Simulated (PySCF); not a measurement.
**Finite-field polarisability of Ar²⁺ (argon, charge +2)**

[Ne] 3s2 3p4, high-spin 3P determinant. All numbers are calculated (PySCF 2.14, the spin-free X2C one-electron Hamiltonian (Gaussian nucleus), in aug-cc-pVTZ-DK (6s5p3d2f, 50 functions)). Frozen: [Ne]. Energy changes in a uniform field (μhartree):

```
axis  F (au)        HF       MP2      CCSD   CCSD(T)
   x  0.0065  -101.381  -100.214   -99.724   -99.702
   x   0.013  -405.546  -400.882  -398.925  -398.839
   y  0.0066   -99.957  -100.182  -100.041  -100.122
   y  0.0132  -399.881  -400.787  -400.221  -400.545
```

By symmetry the remaining axis equals x.

**Question.** Derive α along x at CCSD(T) from the two fields.

**Answer.** With ΔE = −αF²/2 − γF⁴/24, α = −(16 ΔE(F) − ΔE(2F))/(6F²) = 4.720 bohr³.

**Question.** And the mean polarisability at each level?

**Answer.** The components xx, yy, zz at CCSD(T) are 4.720, 4.597, 4.720, the third axis being equal by symmetry to one of the two computed. Means: HF 4.729, MP2 4.696, CCSD 4.678, CCSD(T) 4.679 bohr³.
